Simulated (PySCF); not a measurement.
H$_{4}$Al$_{2}$Br$_{4}$N$_{2}$, singlet, at a GFN2-xTB geometry (such geometries of metal compounds can be far from the true shape). Base run: DF-BLYP/STO-3G (PySCF).

Input for PySCF:
```python
from pyscf import gto, scf, dft

mol = gto.M(
    atom='''
Al    1.393883   -0.039333   -0.060678
Al   -1.393342    0.039513    0.071941
N     0.039428    1.401616   -0.004653
H     0.018257    2.023036   -0.819040
H     0.095636    2.028416    0.803997
Br    2.515344   -0.036563    1.885186
Br    2.284729   -0.099354   -2.121161
N    -0.037552   -1.400994    0.043703
H    -0.093564   -2.048019   -0.748797
H    -0.015061   -2.001685    0.873533
Br   -2.323188    0.100311    2.115409
Br   -2.477612    0.035365   -1.894563
''',
    basis='sto-3g',
    charge=0,
    spin=0,
    verbose=4,
)

mf = dft.RKS(mol)
mf.xc = 'blyp'
mf = mf.density_fit(auxbasis='def2-universal-jkfit')
mf.kernel()
```

The job was repeated with other settings on one machine. Differences are taken from the largest grid of the series, which the next largest meets within 10 µEh (grids.atom_grid = (150, 974): -10773.370424 Eh). The cheapest run took about 8 core-seconds (a rough figure).

```json
[
 {"setting": "grids.atom_grid = (30, 110)", "grid points": "29424", "cost, times the cheapest (rough)": "1", "difference in total energy (µEh)": "-9014"},
 {"setting": "grids.level = 2", "grid points": "119552", "cost, times the cheapest (rough)": "1", "difference in total energy (µEh)": "-19"},
 {"setting": "grids.atom_grid = (75, 302)", "grid points": "166752", "cost, times the cheapest (rough)": "1", "difference in total energy (µEh)": "-24"},
 {"setting": "grids.level = 1", "grid points": "62160", "cost, times the cheapest (rough)": "1", "difference in total energy (µEh)": "-35"},
 {"setting": "base", "grid points": "187096", "cost, times the cheapest (rough)": "1", "difference in total energy (µEh)": "48"},
 {"setting": "grids.level = 4", "grid points": "296712", "cost, times the cheapest (rough)": "2", "difference in total energy (µEh)": "-8"},
 {"setting": "grids.prune = off", "grid points": "331384", "cost, times the cheapest (rough)": "2", "difference in total energy (µEh)": "48"},
 {"setting": "grids.atom_grid = (99, 590)", "grid points": "366864", "cost, times the cheapest (rough)": "2", "difference in total energy (µEh)": "-8"},
 {"setting": "grids.atom_grid = (150, 974)", "grid points": "915024", "cost, times the cheapest (rough)": "4", "difference in total energy (µEh)": "reference"},
 {"setting": "grids.level = 7", "grid points": "889080", "cost, times the cheapest (rough)": "4", "difference in total energy (µEh)": "6"}
]
```

Times come from a shared machine, hold the start-up and are rough.
